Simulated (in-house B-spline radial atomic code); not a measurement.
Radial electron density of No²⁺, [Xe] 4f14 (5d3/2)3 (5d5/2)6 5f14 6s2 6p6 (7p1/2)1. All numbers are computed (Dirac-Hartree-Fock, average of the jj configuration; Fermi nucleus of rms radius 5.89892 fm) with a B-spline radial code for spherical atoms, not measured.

Columns: r (bohr), 4πr²n(r) (electrons per bohr), bar.

```
0.000196    4.748 #
0.000248    6.709 #
0.000315    9.404 ##
0.000399    12.97 ###
0.000505    17.69 ####
 0.00064    23.93 #####
0.000811    32.01 #######
 0.00103    42.42 #########
  0.0013    55.08 ############
 0.00165    70.78 ###############
 0.00209    88.97 ###################
 0.00265    109.2 ########################
 0.00335    129.7 ############################
 0.00425    148.8 ################################
 0.00538    162.9 ###################################
 0.00681    169.2 #####################################
 0.00863    166.4 ####################################
  0.0109    156.9 ##################################
  0.0139      147 ################################
  0.0176    147.7 ################################
  0.0222    163.8 ####################################
  0.0282    189.1 #########################################
  0.0357    202.4 ############################################
  0.0452    190.2 #########################################
  0.0573    168.1 #####################################
  0.0726      171 #####################################
  0.0919    196.6 ###########################################
   0.116    193.9 ##########################################
   0.148    149.8 #################################
   0.187    133.4 #############################
   0.237    151.6 #################################
     0.3      131 ############################
    0.38    77.56 #################
   0.481    54.98 ############
    0.61    53.69 ############
   0.773    42.76 #########
   0.979    28.51 ######
    1.24    17.92 ####
    1.57    9.568 ##
    1.99    3.798 #
    2.52    1.206 
    3.19   0.5168 
    4.05   0.3194 
    5.13   0.1421 
    6.49  0.03323 
    8.23 0.003345 
    10.4 0.000127 
    13.2 1.25e-06
```

On this grid the curve has 4 maxima, near 0.00681, 0.0357, 0.0919, 0.237 bohr.

The 5d3/2 radial function P(r) = rR(r), positive near the nucleus, with its small component Q(r) (sign convention: Q ≈ (P' + κP/r)/2c):

| r (bohr) | P | Q |
| --- | --- | --- |
| 0.00335 | 0.001918 | 0.004948 |
| 0.00538 | 0.0056 | 0.01097 |
| 0.00863 | 0.01651 | 0.0231 |
| 0.0139 | 0.04814 | 0.04505 |
| 0.0222 | 0.1285 | 0.07601 |
| 0.0357 | 0.2999 | 0.1026 |
| 0.0573 | 0.5251 | 0.08811 |
| 0.0919 | 0.4934 | 0.01063 |
| 0.148 | -0.2106 | -0.05887 |
| 0.237 | -0.8018 | -0.02103 |
| 0.38 | 0.229 | 0.03791 |
| 0.61 | 1.394 | 0.01965 |
| 0.979 | 0.8281 | -0.001255 |
| 1.57 | 0.1499 | -0.0009913 |
| 2.52 | 0.008143 | -6.486e-05 |

Time and hardware: the run behind this took 2 s of wall time on one thread (processor not recorded).
